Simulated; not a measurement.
Reactions of `[OH][Al]([OH])[F]`.

Program: an electronic-structure code. Geometries: PBE0-D4/def2-TZVP. ΔE: electronic, gas phase. CBS: MP2 limit from def2 TZ/QZ plus the TZ coupled-cluster correction, frozen cores. This one scheme is used for every species, atoms too. DFT in def2-TZVPP. B3LYP here is the variant with VWN-RPA as its local correlation; programs differ in this. Open shells (•) are unrestricted, without spin–orbit coupling. Spin–orbit coupling would lower the free atoms: a little for F. Bonds to Br, Se are less sure, by a few kJ/mol each and by 10 to 20 or more in all where they break to atoms, as the def2 sets lack core-valence functions. Scalar relativity is left out up to krypton. One conformer a species, not always the lowest.

```csv
reaction,PBE-D4 (kcal/mol),HF/CBS(def2) (kcal/mol),B3LYP-D4 (kcal/mol),r2SCAN-D4 (kcal/mol)
`[OH][Al]([OH])[F]` + H₂S → `[OH][Al]([F])[SH]` + H₂O,3.6,7.6,6.2,5.1
`[OH][Al]([OH])[F]` + `CC[Si](F)(F)F` → `C[CH2][Al]([OH])[F]` + `O[Si](F)(F)F`,8.2,6.5,8.3,8.0
`[OH][Al]([OH])[F]` + `B1C[SiH2]1` → `[OH][Al]([OH])[CH]1B[SiH2]1` + H–F,23.7,34.8,28.6,25.6
`[OH][Al]([OH])[F]` + HBr → `[OH][Al]([F])[Br]` + H₂O,-6.2,-6.2,-4.7,-5.8
`[OH][Al]([OH])[F]` + `[SiH3]C1B[SiH2]1` → `[OH][Al]([OH])[CH]1B[SiH2]1` + `F[SiH3]`,1.7,5.1,3.2,1.2
`[OH][Al]([OH])[F]` + `C#CCOCC` → `[CH3][Al]([OH])[OH]` + `C#CCOCF`,41.6,47.5,44.4,44.2
`[OH][Al]([OH])[F]` → `[OH][Al][OH]`• + F•,156.0,120.4,155.1,155.0
`[OH][Al]([OH])[F]` + H₂ → `[OH][AlH][OH]` + H–F,36.6,38.0,38.6,40.0
`[OH][Al]([OH])[F]` + H₂Se → `[OH][Al]([OH])[SeH]` + H–F,14.0,19.5,17.1,16.1
`[OH][Al]([OH])[F]` + `FCCBS` → `[OH][Al]([F])[CH2]CF` + `OBS`,0.3,3.8,2.0,2.1
```

(1) Give the CCSD(T)/CBS values in the same order. (Estimate.)

Largest T1 diagnostic: 0.016, for `[OH][Al][OH]`•.

Answers

(1) The calculation gave: 4.9, 7.9, 25.6, -6.6, 2.5, 47.0, 160.9, 38.2, 15.1, 3.3 kcal/mol.

Wall times of runs on species here (2 to 14 atoms): PBE-D4/def2-TZVPP single point (25 runs), 0.1 to 4.8 s each; r2SCAN-D4/def2-TZVPP single point (25 runs), 0.2 to 10 s each; PBE0-D4/def2-TZVP relaxation (25 runs), 0.15 to 72 s each; PBE0-D4/def2-TZVP vibrational analysis (23 runs), 0.15 s to 6.2 min each. They ran on 2 to 4 threads of various AMD EPYC, Arm Neoverse and Intel Xeon processors (where recorded). Some hosts were shared, so the times are rough. The program was a development build.
